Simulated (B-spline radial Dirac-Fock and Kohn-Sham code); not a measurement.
# Ionisation of each subshell: Am³⁹⁺

System: americium as Am³⁹⁺, configuration [Kr] 4d10 4f10; nuclear rms radius 5.9048 fm (A = 243).

Input of the calculation (task.json; shells as n, l, electrons):

```json
{"items": [{
  "Z": 95,
  "q": 39,
  "cfg": [[1, 0, 2], [2, 0, 2], [2, 1, 6], [3, 0, 2], [3, 1, 6], [3, 2, 10], [4, 0, 2], [4, 1, 6], [4, 2, 10], [4, 3, 10]],
  "A": 243,
  "rrms": 5.9048,
  "do": ["binding"]
}]}
```

Run with: `python xray_run.py task.json out`

Method: relaxed Dirac-Fock hole states (ΔSCF) with Breit and QED corrections and a finite nucleus. Computed with an atomic code on a B-spline grid. The model has no electron correlation. Energies are counted from the vacuum level.

All terms are in eV, carry their sign (relaxation lowers the binding energy) and add up to the binding energy; ⟨r⟩ is the mean radius of the orbital in the initial state.

```
  subshell  −ε (Koopmans)  relaxation    Breit  self-energy  vacuum polarisation  binding energy  ⟨r⟩ (bohr)
    K (1s)       127369.6      -84.96  -536.62      -389.53               101.93        126460.4       0.013
   L1 (2s)        25444.1      -42.83   -68.38       -65.22                16.54         25284.2       0.054
L2 (2p1/2)        24591.5      -48.69  -112.93        -6.85                 2.20         24425.3       0.043
L3 (2p3/2)        20088.8      -42.19   -59.09        -6.14                -0.46         19980.9       0.054
   M1 (3s)         7620.0      -17.51   -14.39       -15.48                 3.93          7576.6       0.140
M2 (3p1/2)         7233.4      -18.99   -23.76        -2.09                 0.59          7189.2       0.131
M3 (3p3/2)         6170.0      -15.94   -11.89        -1.73                -0.13          6140.3       0.150
M4 (3d3/2)         5568.6      -19.18   -10.72         0.86                -0.15          5539.4       0.129
M5 (3d5/2)         5357.9      -18.16    -7.32         0.33                -0.14          5332.6       0.134
   N1 (4s)         2980.4       -3.62    -4.06        -4.45                 1.13          2969.4       0.297
N2 (4p1/2)         2802.7       -3.82    -6.50        -0.58                 0.17          2792.0       0.294
N3 (4p3/2)         2499.7       -2.88    -3.09        -0.49                -0.04          2493.1       0.326
N4 (4d3/2)         2217.7       -3.22    -2.55         0.22                -0.04          2212.1       0.318
N5 (4d5/2)         2160.3       -2.92    -1.64         0.08                -0.04          2155.8       0.327
 N6,7 (4f)         1797.8       -3.59    -0.52         0.16                -0.03          1793.8       0.308
```

For the deepest level, K (1s), the Breit terms make up -0.424 % of the binding energy, QED -0.227 % and orbital relaxation -0.067 %.

Spin-orbit splittings: 2p 4444.4 eV, 3p 1048.9 eV, 3d 206.7 eV, 4p 298.8 eV, 4d 56.27 eV.

Going to the tabulated ground configuration of the next ion removes an electron from N6,7 (4f), computed at 1793.8 eV. NIST lists 1730 ± 90 eV as the ionisation energy of this species (theoretical), -63.81 eV from the computed value, within the stated uncertainty.
